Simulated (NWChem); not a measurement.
```csv
,SMILES,formula,geometry optimised at
A,F[Si]1(F)N=C[SiH2]1,CH3F2NSi2,B3LYP/6-31G* (spherical d)
B,C1[C@@](F)(Cl)[C@@H]1F,C3H3ClF2,PBE0/def2-SVP
C,C(/C=C/C=C)#N,C5H5N,B3LYP/6-31G* (spherical d)
D,C#CCC(=O)O,C4H4O2,PBE-D3(BJ)/def2-SVP
```

Rank by dipole moment, lowest first, as NWChem gives it at BLYP/def2-SVP. Flexible species stand in one conformer each, which need not be the lowest.

D (0.99 D), B (1.82 D), A (2.77 D), C (4.32 D)
